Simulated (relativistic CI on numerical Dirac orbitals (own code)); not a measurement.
The 27-electron sequence from Ho XLI to Rn LX

Calculated at this level of theory: Dirac-Coulomb-Breit CI, KLI orbitals optimised for each configuration, model QED, unscaled Slater integrals (own radial code, finite nucleus).

Configurations in the expansion (outside the closed core [Ne]): 3s2.3p6.3d9, 3s2.3p5.3d10, 3s.3p6.3d10, 3s2.3p6.3d8.4s, 3s2.3p6.3d8.4p, 3s2.3p6.3d8.4d, 3s2.3p6.3d7.4s2, 3s2.3p6.3d6.4s2.4p, 3s2.3p6.3d6.4s2.4d. Double excitations out of closed p, d and f shells are left out; levels of such configurations are missing from the list, as are those of other unlisted configurations, and high levels can miss mixing partners.

Energies above each ion's lowest level, in eV. Levels are followed by their leading LS label, which can pass from one level to another where the coupling changes.

| Ion | 3s2.3p6.3d9 2D_5/2 | 3s2.3p6.3d9 2D_3/2 | 3s2.3p5.3d10 2P°_3/2 | 3s2.3p5.3d10 2P°_1/2 | 3s.3p6.3d10 2S_1/2 |
| --- | --- | --- | --- | --- | --- |
| Ho XLI | 0 | 40.877 | 375.1 | 564.27 | 766.88 |
| Er XLII | 0 | 44.003 | 385.26 | 588.77 | 796.31 |
| Tm XLIII | 0 | 47.306 | 395.61 | 614.33 | 826.87 |
| Yb XLIV | 0 | 50.794 | 406.18 | 641.01 | 858.58 |
| Lu XLV | 0 | 54.472 | 416.95 | 668.85 | 891.5 |
| Hf XLVI | 0 | 58.347 | 427.95 | 697.9 | 925.72 |
| Ta XLVII | 0 | 62.428 | 439.17 | 728.23 | 961.27 |
| W XLVIII | 0 | 66.721 | 450.63 | 759.88 | 998.19 |
| Re XLIX | 0 | 71.234 | 462.34 | 792.92 | 1036.6 |
| Os L | 0 | 75.975 | 474.3 | 827.4 | 1076.5 |
| Ir LI | 0 | 80.951 | 486.52 | 863.4 | 1117.9 |
| Pt LII | 0 | 86.171 | 499.02 | 900.99 | 1161.1 |
| Au LIII | 0 | 91.642 | 511.79 | 940.22 | 1205.9 |
| Hg LIV | 0 | 97.373 | 524.84 | 981.18 | 1252.5 |
| Tl LV | 0 | 103.37 | 538.2 | 1023.9 | 1301 |
| Pb LVI | 0 | 109.65 | 551.86 | 1068.6 | 1351.5 |
| Bi LVII | 0 | 116.21 | 565.84 | 1115.2 | 1404 |
| At LIX | 0 | 130.23 | 594.77 | 1214.6 | 1515.4 |
| Rn LX | 0 | 137.7 | 609.75 | 1267.7 | 1574.4 |

The lowest level keeps the configuration 3s2.3p6.3d9 and J = 5/2 throughout.

Between Z = 82 and 86 the energy of 3s2.3p6.3d9 2D_3/2 follows a local power law Z^4.8. For orientation: electrostatic splittings inside a shell grow about linearly with the screened charge, excitations that change n as its square, and fine structure as its fourth power; written in Z itself the exponents are larger, since the screened charge grows faster in proportion.

Timing: 19 timed runs behind this took 0.61 to 0.74 s of wall time each (median 0.64 s), on one thread of AMD EPYC 7R43 (Zen 3). The hosts were shared with other jobs.
